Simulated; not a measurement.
Species: the radon ion Rn2+. Configuration: [Xe] 4f13.5 5d10 6s2 6p4.5 (fractional occupations, a model configuration).

Calculated with a radial shooting solver on a logarithmic mesh with Libxc functionals: scalar-relativistic Kohn-Sham, PBEsol, spin-polarised, spherical densities, finite nucleus; open shells are filled with parallel spins first (spin-orbit coupling, left out, can overturn this in heavy ions); Fermi nuclear charge, rms radius 5.6915 fm.

Energy parts (hartree):
| part | energy |
|---|---|
| total | -23536.1895 |
| kinetic | 26967.5958 |
| electron-nucleus | -58949.8931 |
| Hartree | 8858.1973 |
| exchange-correlation | -412.0895 |

Orbitals (lengths in bohr, moments of r in powers of bohr):
orbital  occ.  eigenvalue (hartree)      <r>
1s up       1             -3621.695  0.01505
1s down     1             -3621.693  0.01505
2s up       1             -660.5879  0.06328
2s down     1             -660.5864  0.06328
2p up       3             -560.6660  0.05801
2p down     3             -560.6641  0.05801
3s up       1             -162.9787   0.1632
3s down     1             -162.9599   0.1632
3p up       3             -134.7098   0.1660
3p down     3             -134.6903   0.1660
3d up       5             -107.5394   0.1506
3d down     5             -107.5241   0.1506
4s up       1             -39.72938   0.3564
4s down     1             -39.70031   0.3564
4p up       3             -30.45077   0.3811
4p down     3             -30.42307   0.3811
4d up       5             -20.24404   0.3977
4d down     5             -20.21693   0.3977
4f up       7              -9.13271   0.4042
4f down   6.5              -9.10393   0.4044
5s up       1              -8.35755   0.7639
5s down     1              -8.34525   0.7642
5p up       3              -5.61490   0.8629
5p down     3              -5.60503   0.8630
5d up       5              -2.57017    1.057
5d down     5              -2.55889    1.054
6s up       1              -1.55887    1.781
6s down     1              -1.52273    1.775
6p up       3              -0.96918    2.194
6p down   1.5              -0.92865    2.202

The highest occupied level is 6p down at -25.270 eV. The density falls to 0.001 e/bohr^3 at r = 3.99 bohr. The electron density at the nucleus is 4.088e+06 e/bohr^3 (large components only). Spin moment in Bohr magnetons: 2. Summed over all electrons, <r^2> = 56.75 bohr^2, which gives a Langevin (diamagnetic) susceptibility term of -44.9 x 10^-6 cm^3/mol. The spin density at the nucleus is -10.53 e/bohr^3 (1s -0.99, 2s -0.73, 3s -8.14, 4s 4.30, 5s 5.76, 6s -10.74).

Cost: the calculation behind this took 0.32 s on one thread (processor not recorded).
